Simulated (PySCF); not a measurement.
Choosing a molecule for a target property.

Species are written as SMILES; each is one conformer at its optimised geometry, gas phase, non-relativistic unless stated; the electronic structure was computed with PySCF and density fitting.

Dipoles, sizes and rotational constants follow the conformer. The torsions of the flexible species, by atom-mapped SMILES:
- `[CH3:1][S:2][Si@@H:3]([CH3:4])[SiH2:5][O:6][SiH3:7]`: C1–S2–Si3–C4 54°, S2–Si3–Si5–O6 -176°
- `[CH2:1]=[CH:2][C:3](=[CH2:4])[C:5](=[CH2:6])[C:7]([CH3:8])=[O:9]`: C1–C2–C3–C4 22°, C2–C3–C5–C6 -124°, C3–C5–C7–C8 23°
- `[O:1]=[C:2]1[O:3][CH2:4][C@H:5]([C:6]([F:7])([F:8])[C:9]([F:10])([F:11])[F:12])[O:13]1`: C4–C5–C6–F7 -47°, C5–C6–C9–F10 -166°
- `[NH2:1][OH:2]`: H–N1–O2–H -123°
- `[CH3:1][C@H:2]1[CH2:3][Si@H:4]([NH:5][CH:6]2[CH2:7][CH2:8]2)[CH2:9]1`: C3–Si4–N5–C6 83°, Si4–N5–C6–C7 -73°
- `[CH3:1][S:2][CH2:3][P:4]1(=[O:5])[CH2:6][CH2:7][CH2:8]1`: C1–S2–C3–P4 77°, S2–C3–P4–O5 -72°

Problem. Wanted: dipole moment between 1 D and 1.6 D (PBE0/pcSseg-1) and HOMO–LUMO gap below 9.3 eV (PBE0/pcSseg-1), at GFN2-xTB geometries. Which candidate meets both?
A. `C=CC(=C)C(=C)C(C)=O` (C8H10O)
B. `CS[Si@@H](C)[SiH2]O[SiH3]` (C2H12OSSi3)
C. `[C@H]1(C[Si@@H](NC2CC2)C1)C` (C7H15NSi)
D. `O=C1OC[C@H](C(F)(F)C(F)(F)F)O1` (C5H3F5O3)
E. `NO` (H3NO)

Solution. C. Computed values:
```
                                  species  dipole moment  HOMO–LUMO gap
                                NO (H3NO)         0.64 D        8.90 eV
   [C@H]1(C[Si@@H](NC2CC2)C1)C (C7H15NSi)         1.20 D        7.39 eV
   CS[Si@@H](C)[SiH2]O[SiH3] (C2H12OSSi3)         1.91 D        5.96 eV
             C=CC(=C)C(=C)C(C)=O (C8H10O)         3.03 D        5.47 eV
O=C1OC[C@H](C(F)(F)C(F)(F)F)O1 (C5H3F5O3)         4.50 D        9.65 eV
```

Problem. Wanted: HOMO energy above -8 eV (PBE0/pcSseg-1) and smallest rotational constant below 0.5 GHz (GFN2-xTB), at GFN2-xTB geometries. Which candidate meets both?
A. `C=CC(=C)C(=C)C(C)=O`
B. `O=C1OC[C@H](C(F)(F)C(F)(F)F)O1`
C. `CSCP1(=O)CCC1`
D. `CS[Si@@H](C)[SiH2]O[SiH3]`

Solution. D. Computed values:
| species | HOMO energy | smallest rotational constant |
| --- | --- | --- |
| O=C1OC[C@H](C(F)(F)C(F)(F)F)O1 | -9.26 eV | 0.519 GHz |
| C=CC(=C)C(=C)C(C)=O | -6.98 eV | 0.991 GHz |
| CS[Si@@H](C)[SiH2]O[SiH3] | -6.63 eV | 0.438 GHz |
| CSCP1(=O)CCC1 | -6.45 eV | 0.854 GHz |

Time and hardware: 6 timed runs behind this (PBE0/pcSseg-1 NMR shielding; inputs of 5 to 24 atoms) needed 1.5 s to 3.4 min of wall time each (median 61 s), on one thread of various Arm Neoverse and Intel Xeon processors (where recorded). Some hosts were shared with other jobs.
